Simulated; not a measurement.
Born–Oppenheimer molecular dynamics of C2H9AlO (13 atoms, charge 0, multiplicity 1). It starts from a rough guess of a transition structure, not a stationary point.

Level of theory: UKS r2SCANh-D4/STO-3G.

```
ensemble                      : NVE (velocity Verlet)
time step                     : 0.5 fs
steps asked                   : 150
starting velocities drawn for : 600 K
seed                          : 222741
```

Frames 5 fs apart, positions in Å, forces in eV/Å.

Velocities at 0.0 fs (Å/ps):

```
Al 3.48 7.55 1.44
O -0.32 -2.00 -4.46
C -5.31 -10.33 2.03
C -0.88 -5.45 -1.08
H -6.41 -41.72 8.94
H -9.78 8.19 -15.69
H -31.01 52.41 26.96
H 4.56 -13.50 -44.23
H -9.99 18.77 22.93
H 8.85 28.19 -7.43
H 13.75 -20.28 1.89
H 6.81 -5.16 10.32
H 8.79 -9.21 17.15
```

```xyz
13
Properties=species:S:1:pos:R:3:forces:R:3 time_fs=0.0 energy_less_start_eV=0.000 T=600
Al -0.120 0.053 0.031 3.23 -0.18 0.19
O 2.054 -0.010 -0.039 -8.22 3.29 2.12
C -0.771 -1.647 0.828 0.42 1.11 -0.40
C -0.851 1.329 -1.304 0.49 -0.73 0.88
H 1.538 0.671 0.917 2.42 -0.85 -1.05
H 0.831 1.105 1.446 -1.04 -1.06 -1.37
H 2.944 -0.318 -0.169 2.71 -1.54 -0.31
H -0.269 -2.519 0.396 0.05 0.12 -0.10
H -0.544 -1.666 1.900 -0.01 0.06 -0.07
H -1.845 -1.823 0.729 -0.07 0.15 -0.10
H -0.592 2.356 -1.020 -0.01 -0.10 0.03
H -0.435 1.178 -2.306 0.08 -0.15 0.07
H -1.939 1.293 -1.408 -0.04 -0.13 0.12
13
Properties=species:S:1:pos:R:3:forces:R:3 time_fs=5.0 energy_less_start_eV=-1.123 T=1387
Al -0.091 0.090 0.042 0.68 -0.22 2.00
O 1.998 -0.001 -0.047 3.39 -2.09 -3.01
C -0.781 -1.684 0.832 -0.01 3.25 -2.10
C -0.846 1.291 -1.299 0.93 -0.91 0.68
H 1.791 0.392 0.807 0.42 1.67 3.00
H 0.626 0.998 1.214 -1.52 -0.74 -0.59
H 3.083 -0.208 -0.058 -4.13 0.33 -0.25
H -0.304 -2.499 0.269 -0.21 -0.26 0.92
H -0.595 -1.617 1.908 0.30 -0.81 -0.21
H -1.880 -1.698 0.674 0.72 -0.35 0.08
H -0.530 2.294 -0.996 -0.35 0.08 -0.07
H -0.403 1.127 -2.286 -0.46 -0.05 -0.15
H -1.940 1.240 -1.330 0.24 0.11 -0.29
13
Properties=species:S:1:pos:R:3:forces:R:3 time_fs=10.0 energy_less_start_eV=-0.920 T=1248
Al -0.058 0.116 0.059 -1.58 -4.05 -1.38
O 1.945 0.002 -0.066 -2.34 2.71 6.60
C -0.783 -1.660 0.798 2.13 1.81 -1.42
C -0.822 1.236 -1.281 0.60 -0.43 -0.52
H 2.167 0.318 1.014 -2.39 -0.85 -4.20
H 0.221 0.917 1.103 0.86 2.85 4.00
H 2.865 -0.188 -0.115 4.35 -2.02 -2.68
H -0.371 -2.552 0.304 -0.18 0.10 0.27
H -0.590 -1.727 1.880 -0.08 -0.05 -0.38
H -1.841 -1.651 0.632 -0.98 -0.22 0.04
H -0.537 2.251 -0.990 -0.11 0.07 -0.27
H -0.459 1.066 -2.298 -0.15 0.15 -0.09
H -1.911 1.204 -1.309 -0.13 -0.09 0.01
13
Properties=species:S:1:pos:R:3:forces:R:3 time_fs=15.0 energy_less_start_eV=-0.779 T=1156
Al -0.037 0.117 0.077 -0.22 1.17 4.85
O 1.901 0.020 -0.036 0.22 -3.11 -9.43
C -0.760 -1.600 0.737 -0.71 -1.28 -0.30
C -0.790 1.174 -1.273 -0.75 0.69 -1.43
H 2.161 0.214 0.802 2.97 1.64 7.38
H -0.020 1.226 1.561 0.58 -2.53 -3.22
H 2.808 -0.403 -0.582 -4.24 1.71 2.46
H -0.450 -2.597 0.363 0.21 0.68 -0.98
H -0.591 -1.829 1.802 -0.11 1.10 0.17
H -1.886 -1.647 0.615 1.29 0.41 0.16
H -0.570 2.224 -1.043 0.17 -0.08 -0.17
H -0.545 1.030 -2.331 0.40 -0.11 0.09
H -1.890 1.146 -1.283 0.18 -0.30 0.40
13
Properties=species:S:1:pos:R:3:forces:R:3 time_fs=20.0 energy_less_start_eV=-2.057 T=2040
Al -0.019 0.127 0.134 -0.35 1.07 1.91
O 1.865 0.028 -0.039 -2.00 2.56 4.55
C -0.737 -1.558 0.670 0.97 -1.42 0.61
C -0.767 1.122 -1.290 -0.05 0.42 -0.76
H 2.371 0.171 0.939 -0.86 -1.58 -4.74
H -0.128 1.034 1.389 0.65 -0.52 -0.66
H 2.197 -0.469 -0.813 2.21 -1.11 0.05
H -0.480 -2.531 0.226 0.41 0.35 -0.23
H -0.605 -1.719 1.753 0.45 0.17 -0.24
H -1.798 -1.559 0.609 -1.53 0.46 -0.48
H -0.568 2.186 -1.129 0.04 0.03 0.09
H -0.553 0.966 -2.350 0.10 -0.41 0.00
H -1.852 1.027 -1.182 -0.05 -0.03 -0.10
13
Properties=species:S:1:pos:R:3:forces:R:3 time_fs=25.0 energy_less_start_eV=-2.337 T=2229
Al -0.004 0.138 0.197 -1.45 0.50 -1.68
O 1.792 0.054 -0.024 2.99 -1.27 -0.99
C -0.712 -1.537 0.609 -1.76 0.33 -0.20
C -0.746 1.078 -1.322 0.51 -0.33 0.65
H 2.656 -0.158 0.505 -1.69 0.58 0.14
H -0.122 0.921 1.348 0.14 1.75 2.33
H 1.947 -0.577 -0.802 -0.08 0.36 -0.09
H -0.423 -2.417 0.026 -0.12 -0.23 0.64
H -0.533 -1.583 1.687 0.09 -1.22 -0.14
H -1.838 -1.381 0.521 1.65 -0.59 -0.03
H -0.559 2.151 -1.207 -0.19 -0.07 -0.16
H -0.535 0.816 -2.364 -0.13 -0.17 0.17
H -1.811 0.903 -1.104 0.05 0.36 -0.63
13
Properties=species:S:1:pos:R:3:forces:R:3 time_fs=30.0 energy_less_start_eV=-0.907 T=1236
Al -0.001 0.154 0.247 -2.08 5.13 3.72
O 1.755 0.067 -0.028 3.26 -4.37 -4.71
C -0.704 -1.516 0.548 2.84 -1.11 0.56
C -0.717 1.027 -1.342 0.10 -0.58 1.07
H 2.666 -0.343 0.214 -0.67 1.11 1.73
H -0.082 1.176 1.785 0.34 -2.30 -3.63
H 1.691 -0.692 -0.832 -0.41 2.85 1.73
H -0.376 -2.353 -0.073 -0.32 0.02 0.16
H -0.442 -1.697 1.597 -0.77 -0.70 -0.23
H -1.717 -1.312 0.417 -2.44 -0.44 0.13
H -0.580 2.111 -1.319 0.09 -0.02 -0.37
H -0.533 0.629 -2.346 0.31 0.17 0.13
H -1.780 0.853 -1.155 -0.26 0.26 -0.28
13
Properties=species:S:1:pos:R:3:forces:R:3 time_fs=35.0 energy_less_start_eV=-2.045 T=2029
Al -0.015 0.213 0.327 -1.23 1.00 -1.22
O 1.748 0.045 -0.079 4.60 0.70 2.92
C -0.673 -1.510 0.495 -2.20 -1.71 0.69
C -0.686 0.968 -1.343 -0.75 0.27 0.20
H 2.674 -0.413 0.300 -3.80 1.26 -1.22
H 0.026 0.981 1.502 -0.08 1.50 2.07
H 1.428 -0.486 -0.801 0.62 -2.62 -3.47
H -0.381 -2.328 -0.163 0.03 0.20 -0.66
H -0.500 -1.959 1.489 -0.40 0.41 -0.09
H -1.818 -1.390 0.367 2.07 -0.56 0.39
H -0.578 2.053 -1.509 0.47 -0.36 0.08
H -0.464 0.469 -2.296 0.41 0.03 0.19
H -1.785 0.859 -1.274 0.26 -0.11 0.13
13
Properties=species:S:1:pos:R:3:forces:R:3 time_fs=40.0 energy_less_start_eV=-2.118 T=2090
Al -0.040 0.279 0.395 0.17 0.44 0.53
O 1.764 0.025 -0.131 -7.04 2.78 -7.12
C -0.664 -1.538 0.456 1.04 -1.70 0.41
C -0.667 0.912 -1.340 0.18 0.42 -0.30
H 2.402 -0.450 0.326 4.13 -4.26 2.59
H 0.156 1.114 1.674 -0.32 -0.42 -0.77
H 1.395 -0.474 -1.077 2.82 1.29 3.89
H -0.382 -2.231 -0.370 0.37 0.71 0.46
H -0.630 -2.165 1.360 1.18 0.36 0.15
H -1.706 -1.559 0.370 -2.58 0.76 -0.75
H -0.476 1.938 -1.677 0.29 0.11 0.51
H -0.312 0.315 -2.200 -0.14 -0.21 0.40
H -1.758 0.842 -1.373 -0.12 -0.28 0.00
13
Properties=species:S:1:pos:R:3:forces:R:3 time_fs=45.0 energy_less_start_eV=-1.393 T=1585
Al -0.067 0.343 0.458 0.22 0.15 1.73
O 1.747 0.023 -0.218 2.38 -1.98 7.41
C -0.662 -1.591 0.424 -2.33 1.56 -0.11
C -0.646 0.864 -1.340 0.53 0.15 0.40
H 2.236 -0.825 0.410 -2.15 4.03 -2.27
H 0.230 1.338 1.956 -0.68 -2.32 -3.54
H 1.805 -0.455 -1.029 -0.42 -1.88 -4.45
H -0.299 -2.035 -0.517 0.22 -0.25 0.47
H -0.534 -2.287 1.266 0.49 0.13 -0.25
H -1.815 -1.590 0.263 2.18 0.17 0.35
H -0.312 1.832 -1.740 -0.32 -0.01 0.26
H -0.184 0.121 -2.014 -0.39 0.10 0.08
H -1.733 0.774 -1.470 0.27 0.16 -0.08
13
Properties=species:S:1:pos:R:3:forces:R:3 time_fs=50.0 energy_less_start_eV=-0.896 T=1232
Al -0.093 0.404 0.529 -2.25 -6.56 -8.36
O 1.750 -0.004 -0.267 0.85 2.30 -4.40
C -0.682 -1.617 0.394 5.10 3.00 0.55
C -0.614 0.817 -1.331 0.17 -0.18 1.41
H 1.827 -0.762 0.279 1.07 -4.29 3.01
H 0.179 1.127 1.569 1.50 3.71 5.37
H 2.095 -0.456 -1.207 -1.95 1.88 2.96
H -0.169 -1.861 -0.554 -0.49 -0.31 0.26
H -0.326 -2.366 1.121 -0.87 0.32 -0.02
H -1.694 -1.585 0.193 -2.84 -0.68 -0.10
H -0.206 1.738 -1.750 -0.06 0.03 -0.24
H -0.139 -0.045 -1.818 -0.12 0.49 -0.50
H -1.673 0.735 -1.581 -0.11 0.27 0.08
13
Properties=species:S:1:pos:R:3:forces:R:3 time_fs=55.0 energy_less_start_eV=-0.973 T=1279
Al -0.132 0.423 0.550 0.70 -0.87 -0.30
O 1.756 -0.030 -0.312 -0.76 -1.28 3.99
C -0.646 -1.585 0.369 -1.02 1.87 0.23
C -0.581 0.771 -1.299 -0.51 0.98 -0.25
H 1.617 -0.934 0.285 1.53 1.84 -2.91
H 0.332 1.377 1.842 -0.90 -1.75 -2.24
H 2.141 -0.260 -1.227 -0.84 -0.78 0.58
H -0.131 -1.776 -0.572 -0.43 -0.36 -0.54
H -0.281 -2.398 1.002 -0.40 0.13 0.69
H -1.791 -1.713 0.168 2.61 0.17 0.55
H -0.120 1.640 -1.795 0.05 -0.15 0.24
H -0.124 -0.118 -1.732 -0.05 0.16 -0.57
H -1.618 0.755 -1.666 0.04 0.03 0.52
```

Of the whole run (75 fs, mean temperature of the second half 1467 K): The conserved energy stayed within 1.6 meV per atom of its start (net change 0.43 meV per atom), so the integration is sound. The system heated up, since it started high on the potential surface and ran downhill. A run of 0.075 ps of so small a system gives no equilibrium averages. The orbitals stay closed-shell, which can raise the energy where a bond breaks towards radicals; this wasn't checked here. Limits of this set-up: minimal basis.

The run took 22 min on 1 thread of Arm Neoverse N1, with other jobs on the host, peak memory 0.18 GiB.
